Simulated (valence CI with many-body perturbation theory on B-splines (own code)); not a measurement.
Forbidden lines of Es⁷⁸⁺

Method: valence CI with perturbative core correlation (CI+MBPT): three valence electrons over a frozen Dirac-Fock core [Ar], a basis of 9 s, 9 p, 10 d, 8 f, 5 g, 3 h, 1 i functions for each j, with the one-electron correlation potential Σ1 (screened to all orders), the two-electron term Σ2, the three-electron term Σ3, Breit, model QED; selected single and double excitations, second order for the rest (own B-spline code, finite nucleus).

The last digits are not significant, and no measured levels were compared; by estimate large intervals hold to a few tenths of a per cent, small ones and those within an open d or f shell to about a per cent. Only levels of the ground parity were solved; by the run's estimate the other parity begins above the list, which can be wrong where configurations are misplaced.

Lines 1 to 7 of 7 in falling wavelength, among levels below 343.18 eV, chosen from the decays that carry over 1 % of a level's rate. Wavelengths and rates use the calculated energies. Electric multipoles are in the length gauge, E1 and E2 with the static RPA response of the core. S is in atomic units (e²a₀⁴ for E2 and M2, e²a₀⁶ for E3), for M1 in squared Bohr magnetons. Weak lines are less certain than strong ones. Lines between different terms over intervals too small for the method are left out, as are lines whose strength nearly cancels. The highest levels of a list are the least certain.

Levels are named by their leading jj configuration (3d3/2^4 stands for four electrons in 3d with j = 3/2), which in mixed levels can hold well under half, so a name can repeat and another be missing. Letters in brackets count levels of one name in rising energy.

```csv
λ vac (Å),Upper,Lower,Type,A (s⁻¹),S (a.u.)
1062,(3d3/2^2 3d5/2) J=9/2,(3d3/2^2 3d5/2) J=5/2 [a],E2,1.83e-04,2.20e-06
887.7,(3d3/2^2 3d5/2) J=7/2,(3d3/2^2 3d5/2) J=5/2 [a],M1,1.28e+04,2.66e+00
44.80,(3d3/2^2 3d5/2) J=5/2 [a],(3d3/2^3) J=3/2,M1,2.30e+08,4.59e+00
43.45,(3d3/2^2 3d5/2) J=3/2,(3d3/2^3) J=3/2,M1,1.79e+08,2.17e+00
42.65,(3d3/2^2 3d5/2) J=7/2,(3d3/2^3) J=3/2,E2,1.00e+05,1.01e-04
42.30,(3d3/2^2 3d5/2) J=1/2,(3d3/2^3) J=3/2,M1,6.49e+07,3.64e-01
37.57,(3d3/2^2 3d5/2) J=5/2 [b],(3d3/2^3) J=3/2,M1,1.22e+07,1.44e-01
```

Time and hardware: the calculation behind this took 26 s on one thread of Arm Neoverse V2. The host was shared with other jobs, which can slow a run.
